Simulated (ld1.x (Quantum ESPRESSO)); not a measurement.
PBE PAW dataset for Lu, scalar-relativistic all-electron reference.

```json
{"Element": "lutetium", "Generator": "ld1.x (Quantum ESPRESSO) 7.5", "Type": "PAW", "Functional": "PBE", "Relativity": "scalar-relativistic", "Frozen core": "[Kr] 4d10 5s2", "Valence charge": "23", "Reference configuration": "4f13 5p6 5d2 6s2 6p0", "Partial waves": "6s (bound): rcut 2.80, rcutus 3.25 bohr; 6s channel at 0.5 Ry: rcut 2.80, rcutus 3.25 bohr; 5p (bound): rcut 1.80, rcutus 2.10 bohr; 6p (bound, empty): rcut 1.80, rcutus 2.10 bohr; 5d (bound): rcut 1.40, rcutus 1.80 bohr; 5d channel at 0.2 Ry: rcut 1.40, rcutus 1.80 bohr; 4f (bound): rcut 1.05, rcutus 1.25 bohr; 4f channel at -0.6 Ry: rcut 1.05, rcutus 1.25 bohr", "Local potential": "all-electron potential smoothed inside 1.60 bohr (lloc = -1)", "Core correction": "Bessel-smoothed model core, default radius (core density twice the valence density)", "Augmentation charge": "GAUSS, radius 0.75 bohr"}
```

(1) Does the potential have ghost states?

(2) Is the overlap operator S = 1 + Σ q|β⟩⟨β| positive definite (Bessel basis up to 400 Ry)?

(3) Tests: 4f14 5p6 5d1 6s2 6p0; 4f14 5p6 5d1 6s1 6p0; 4f14 5p6 5d1 6s0 6p0; 4f14 5p5 5d1 6s2 6p0; 4f13 5p6 5d1 6s2 6p0; 4f14 5p6 5d1 6s0 6p2; 4f14 5p6 5d0 6s2 6p0. Which has the largest error in its energy relative to the reference configuration, and how large is it?

## Answers

(1) Ghost state, extra bound levels that the all-electron valence spectrum of the same l lacks: s at -939.5 eV (p not tested). A true bound ghost makes a file unfit for plane-wave use.

(2) No: its lowest eigenvalue is -0.071, in the p channel, so the generalised eigenproblem breaks down once the basis is large enough.

(3) 4f14 5p6 5d1 6s0 6p0, with +727 meV (all-electron minus pseudo) on +9.72 eV.

Its overlap operator is not positive definite in a basis up to 400 Ry (lowest eigenvalue p -0.07), so the file is unfit for use: the generalised eigenproblem breaks down once the basis is large enough, and its test numbers describe a broken file.

Timing: the run behind this needed 7.1 s (wall time) on one thread (processor not recorded).
